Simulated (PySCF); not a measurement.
Molecule: `C=CBP[SiH3]`, C2H8BPSi.

Geometry (Å), atoms numbered from 1 in this order:
```xyz
13

C     2.490    0.476    0.269
C     1.713   -0.521   -0.188
B     0.288   -0.324   -0.760
P    -0.780    1.214   -0.525
Si   -2.767    0.263   -0.083
H     3.521    0.310    0.599
H     2.130    1.510    0.311
H     2.155   -1.526   -0.222
H    -0.178   -1.152   -1.511
H    -0.418    1.697    0.764
H    -3.239   -0.351   -1.358
H    -2.726   -0.786    0.981
H    -3.717    1.334    0.344
```

Spin–spin couplings on one PBE0-D3(BJ)/def2-SVP geometry, PySCF, gas phase, non-relativistic, equivalent pairs averaged (spin–dipole term only in couplings to heteroatoms); isotopes 29Si, 1H, 31P, 13C, 11B; basis pcJ-1.

Q: How do the couplings (Hz) change with the functional? Times are CPU seconds on 1 thread of an Arm Neoverse N1, shared host.

A: 
```
functional  functions  1J(Si5,H11)  1J(P4,H10)  1J(C1,H6)  1J(C1,H7)  1J(C2,H8)  1J(B3,H9)  1J(P4,Si5)  core-s
       LDA        223       -184.2       171.9      128.8      127.6      117.8      106.8        68.9      32
       PBE        223       -202.8       177.1      151.9      151.5      138.7      128.8        62.7      50
       KT2        223       -232.5       225.0      162.1      161.0      146.9      134.8        43.3      49
      PBE0        223       -210.6       197.4      158.2      157.2      143.7      130.3        37.9      78
     B97-2        223       -221.2       223.4      152.2      151.7      137.4      132.0         5.8      75
 BHandHLYP        223       -237.4       240.7      181.2      180.0      163.1      143.8         9.9      85
 CAM-B3LYP        223       -220.5       201.9      164.6      163.5      148.7      134.0        34.0     110
``` Left out for a near triplet instability: HF/pcJ-1.
